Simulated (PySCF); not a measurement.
Radial density of Fr⁷⁶⁺ (francium, charge +76)

UHF, [Ne] 3s1, 2S determinant. Calculation: PySCF 2.14, in an even-tempered Gaussian basis (16 s from 26 bohr⁻², ratio 2.5; 12 p from 34 bohr⁻², ratio 2.5; 4 d from 120 bohr⁻², ratio 2.7; 4 f from 180 bohr⁻², ratio 2.7); scalar relativity by spin-free X2C-1e.

| r (bohr) | 4πr²ρ (e/bohr) | 4πr²(ρα − ρβ) |
| --- | --- | --- |
| 0.0167 | 99.94 | 0.0025 |
| 0.0281 | 108.1 | 1.7005 |
| 0.0472 | 138.0 | 2.9660 |
| 0.0794 | 64.73 | 0.2760 |
| 0.134 | 13.64 | 8.8260 |
| 0.225 | 2.208 | 2.1882 |
| 0.378 | 0.02398 | 0.0240 |

Densities and radii are taken from the X2C orbitals without a picture-change correction, which distorts them close to the nucleus.

Spin-orbit coupling, which splits the p, d and f shells strongly at this Z, is absent.
